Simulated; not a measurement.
Values are calculated unless marked as measured or tabulated.
The berkelium ion Bk+, configuration [Rn] 5f9 7s1.

Level of theory: scalar-relativistic Kohn-Sham, LDA (Slater exchange, Perdew-Wang correlation), spin-polarised, spherical densities, finite nucleus; open shells are filled with parallel spins first (spin-orbit coupling, left out, can overturn this in heavy ions); Fermi nuclear charge, rms radius 5.82 fm (estimated from 0.836 A^(1/3) + 0.57 fm); hard spherical wall at 4 bohr (a radial shooting solver on a logarithmic mesh with Libxc functionals).

Energy parts (eV):
| part | energy |
|---|---|
| total | -871637.09 |
| kinetic | 1047934.29 |
| electron-nucleus | -2227893.52 |
| Hartree | 322056.57 |
| exchange-correlation | -13734.43 |

Orbitals (lengths in bohr, moments of r in powers of bohr; r(max) is where P^2 peaks; r(90%) holds 90 % of the orbital's charge):
| orbital | occ. | eigenvalue (eV) | <1/r> | <r> | r(max) | r(90%) |
|---|---|---|---|---|---|---|
| 1s up | 1 | -131964.1 | 135.1 | 0.01261 | 0.007367 | 0.0235 |
| 1s down | 1 | -131964.1 | 135.1 | 0.01261 | 0.007367 | 0.0235 |
| 2s up | 1 | -25191.63 | 31.90 | 0.05288 | 0.04447 | 0.0828 |
| 2s down | 1 | -25191.58 | 31.90 | 0.05288 | 0.04447 | 0.0828 |
| 2p up | 3 | -20537.77 | 25.85 | 0.05001 | 0.03858 | 0.0819 |
| 2p down | 3 | -20537.72 | 25.85 | 0.05001 | 0.03858 | 0.0819 |
| 3s up | 1 | -6468.579 | 11.70 | 0.1366 | 0.1263 | 0.201 |
| 3s down | 1 | -6467.990 | 11.70 | 0.1366 | 0.1263 | 0.201 |
| 3p up | 3 | -5192.436 | 10.02 | 0.1420 | 0.1304 | 0.213 |
| 3p down | 3 | -5191.824 | 10.02 | 0.1420 | 0.1304 | 0.213 |
| 3d up | 5 | -4169.934 | 9.235 | 0.1295 | 0.1068 | 0.200 |
| 3d down | 5 | -4169.434 | 9.236 | 0.1295 | 0.1068 | 0.200 |
| 4s up | 1 | -1698.035 | 5.127 | 0.2941 | 0.2804 | 0.420 |
| 4s down | 1 | -1697.590 | 5.127 | 0.2941 | 0.2804 | 0.420 |
| 4p up | 3 | -1281.851 | 4.446 | 0.3190 | 0.3023 | 0.460 |
| 4p down | 3 | -1281.434 | 4.446 | 0.3190 | 0.3023 | 0.460 |
| 4d up | 5 | -893.1451 | 4.014 | 0.3300 | 0.3048 | 0.487 |
| 4d down | 5 | -892.6870 | 4.015 | 0.3300 | 0.3048 | 0.487 |
| 4f up | 7 | -492.3521 | 3.677 | 0.3216 | 0.2616 | 0.495 |
| 4f down | 7 | -491.7236 | 3.677 | 0.3215 | 0.2617 | 0.495 |
| 5s up | 1 | -387.4974 | 2.357 | 0.6014 | 0.5742 | 0.848 |
| 5s down | 1 | -385.6049 | 2.361 | 0.6005 | 0.5737 | 0.846 |
| 5p up | 3 | -255.2118 | 2.014 | 0.6802 | 0.6410 | 0.967 |
| 5p down | 3 | -252.8618 | 2.019 | 0.6790 | 0.6401 | 0.965 |
| 5d up | 5 | -124.5450 | 1.683 | 0.7906 | 0.7183 | 1.15 |
| 5d down | 5 | -121.8122 | 1.687 | 0.7892 | 0.7168 | 1.15 |
| 5f up | 7 | -7.1813 | 1.105 | 1.207 | 0.9010 | 1.96 |
| 5f down | 2 | -4.4721 | 1.094 | 1.224 | 0.9001 | 2.00 |
| 6s up | 1 | -58.1912 | 0.9947 | 1.331 | 1.212 | 1.90 |
| 6s down | 1 | -55.6096 | 0.9879 | 1.339 | 1.215 | 1.91 |
| 6p up | 3 | -27.6617 | 0.7720 | 1.664 | 1.473 | 2.41 |
| 6p down | 3 | -25.5884 | 0.7643 | 1.676 | 1.482 | 2.42 |
| 6d up | 0 | -1.1267 | 0.5590 | 2.175 | 2.076 | 3.01 |
| 6d down | 0 | 0.5020 | 0.5553 | 2.184 | 2.087 | 3.02 |
| 6f up | 0 | 23.0465 | 0.5506 | 2.465 | 2.764 | 3.32 |
| 6f down | 0 | 24.6846 | 0.5588 | 2.457 | 2.774 | 3.32 |
| 7s up | 1 | 0.5807 | 0.5205 | 2.465 | 2.619 | 3.25 |
| 7s down | 0 | 2.2236 | 0.5211 | 2.468 | 2.628 | 3.26 |
| 7p up | 0 | 14.0118 | 0.5416 | 2.497 | 2.873 | 3.36 |
| 7p down | 0 | 15.7059 | 0.5422 | 2.497 | 2.883 | 3.36 |

The highest occupied level is 7s up at 0.581 eV. The configuration is held as typed, so some empty levels lie below it. The density falls to 0.001 e/bohr^3 at r = 3.63 bohr. Spin moment in Bohr magnetons: 6. The electron density at the nucleus is 1.05e+07 e/bohr^3 (large components only).

Timing: the run behind this took 0.53 s (wall time) on one thread (processor not recorded).
